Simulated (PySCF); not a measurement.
A series of related molecules.

All values: CAM-B3LYP/def2-SVPD (PySCF) at PBE0-D3(BJ)/def2-SVP geometries, gas phase, one conformer each. Core orbitals are frozen in the response; Δα² is half the sum of the squared differences of the principal polarisabilities. The calculation is non-relativistic, for selenium too.

(1) Rank by polarisability anisotropy Δα, highest first.
A. `FC(F)(F)[Se][SiH3]`
B. `[CH3:1][CH:2]([CH3:3])[Se:4][SiH3:5]` with C1–C2–Se4–Si5 169°
C. `[SiH3:1][Se:2][CH:3]1[CH2:4][CH2:5]1` with Si1–Se2–C3–C4 -140°

(2) Rank by vertical ionisation energy (ΔSCF), lowest first.
A. `FC(F)(F)[Se][SiH3]`
B. `[SiH3][Se]C1CC1`
C. `CC(C)(C)[Se][SiH3]`

Results:

(1) B (4.78 Å³), C (4.54 Å³), A (3.07 Å³).

(2) C (8.48 eV), B (8.67 eV), A (9.77 eV).

All values together:

| SMILES | formula | μ (D) | HOMO (eV) | LUMO (eV) | α (Å³) | Δα (Å³) | electrons | α per electron (Å³) | ΔSCF removal energy (eV) |
| --- | --- | --- | --- | --- | --- | --- | --- | --- | --- |
| CC(C)[Se][SiH3] | C3H10SeSi | 1.65 | -7.79 | 0.73 | 14.22 | 4.78 | 76 | 0.187 | 8.57 |
| FC(F)(F)[Se][SiH3] | CH3F3SeSi | 1.98 | -8.82 | 0.07 | 10.55 | 3.07 | 84 | 0.126 | 9.77 |
| [SiH3][Se]C1CC1 | C3H8SeSi | 1.50 | -7.86 | 0.71 | 13.46 | 4.54 | 74 | 0.182 | 8.67 |
| CC(C)(C)[Se][SiH3] | C4H12SeSi | 1.76 | -7.77 | 0.76 | 15.95 | 4.70 | 84 | 0.190 | 8.48 |

Conformers: `[CH3:1][CH:2]([CH3:3])[Se:4][SiH3:5]` with C1–C2–Se4–Si5 169°; `[SiH3:1][Se:2][CH:3]1[CH2:4][CH2:5]1` with Si1–Se2–C3–C4 -140°.

Cost: 4 timed runs behind this (TDDFT CAM-B3LYP/def2-SVPD; inputs of 9 to 18 atoms) needed 52 s to 2 min of wall time each, on one thread of various Arm Neoverse processors. The hosts were shared with other jobs, which can slow a run.
